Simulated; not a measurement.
Exchange energies: the exact (Fock) value of the Kohn-Sham orbitals and density-functional approximations, as 100 (|E| - |E exact|)/|E exact|, negative where the magnitude is too small. Species: Bi4+ [Xe] 4f14 5d10 6s1; Al+ [Ne] 3s2; No [Rn] 5f14 7s2. All-electron calculation, non-relativistic Kohn-Sham, LDA (Slater exchange, Perdew-Wang correlation), spin-polarised, spherical densities, point nucleus. Program: a radial shooting solver on a logarithmic mesh with Libxc functionals. Every spin shell is full or empty, so the densities are truly spherical. Functionals are evaluated on that one density, not self-consistently.

| functional | Bi4+ | Al+ | No |
|---|---|---|---|
| exact (hartree) | -365.011 | -17.8134 | -511.608 |
| LDA | -3.76 | -8.38 | -3.35 |
| PBE | -0.36 | -0.40 | -0.28 |
| revPBE | -0.28 | +0.08 | -0.21 |
| RPBE | -0.24 | +0.25 | -0.19 |
| PW91 | +0.02 | +0.01 | +0.08 |
| PW86 | -0.43 | +0.77 | -0.42 |
| WC | -0.64 | -1.58 | -0.51 |
| B86b | -0.03 | +0.26 | +0.03 |
| EV93 | -0.53 | +1.75 | -0.52 |
| TPSS | -0.45 | +0.40 | -0.44 |
| revTPSS | -0.92 | -0.24 | -0.84 |
| MS2 | -0.69 | +0.29 | -0.64 |
| Tao-Mo | -0.85 | +0.11 | -0.78 |
| TASK | -1.79 | -2.99 | -1.63 |
| MVS | +0.06 | -0.18 | +0.05 |

Run times: 3 timed runs behind this needed 0.13 to 0.38 s of wall time each, on one thread (processor not recorded).
